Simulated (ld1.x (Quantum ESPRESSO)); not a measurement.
Building the PAW potential for U (Z = 92) (LDA (PZ), scalar-relativistic).

```
Element                 : uranium (U)
Generator               : ld1.x (Quantum ESPRESSO) 7.5
Type                    : PAW
Functional              : LDA (PZ)
Relativity              : scalar-relativistic
Frozen core             : [Xe] 4f14 5d10
Valence charge          : 14
Reference configuration : 5f4 6s2 6p6 6d0 7s2 7p0
Partial waves           : 6s (bound): rcut 2.80, rcutus 3.00 bohr; 7s (bound): rcut 2.80, rcutus 3.00 bohr; 6p (bound): rcut 3.20, rcutus 3.70 bohr; 7p (bound, empty): rcut 3.20, rcutus 3.70 bohr; 6d (bound, empty): rcut 3.00, rcutus 3.75 bohr; 6d channel at 1.55 Ry: rcut 3.00, rcutus 3.75 bohr; 5f (bound): rcut 1.75, rcutus 2.00 bohr; 5f channel at 0.4 Ry: rcut 1.75, rcutus 2.00 bohr
Local potential         : all-electron potential smoothed inside 1.85 bohr (lloc = -1)
Core correction         : Bessel-smoothed model core inside 1.10 bohr
Augmentation charge     : PSQ, inside the norm-conserving radii
```

Poles of the logarithmic derivatives, all-electron (AE) and pseudo (PS). s: poles at -3.4, 0.6, 4.5 (AE) and -3.4, 0.7 (PS) Ry. p: poles at -1.5, 1.5 (AE) and -1.5, 0.7 (PS) Ry. d: poles at 0.2, 3.1 (AE) and 0.2, 2.8, 4.9 (PS) Ry. f: poles at -0.0, 2.1 (AE) and -0.0, 2.1 (PS) Ry. Test radius 4.04 bohr.

* Configuration tests: test run stopped at test 1 of 9 (negative rho)
* Lowest eigenvalue of the overlap operator: -0.63 (p channel); it is negative, so in a basis up to 400 Ry S is not positive definite and the file is unfit for use
* Density cutoff estimated by the generator: 194 Ry

The ghost test of this file was not conclusive. Its overlap operator is not positive definite in a basis up to 400 Ry (lowest eigenvalue s -0.01, p -0.63), so the file is unfit for use: the generalised eigenproblem breaks down once the basis is large enough, and its test numbers describe a broken file.

The run behind this took 5.8 s (wall time) on one thread (processor not recorded).
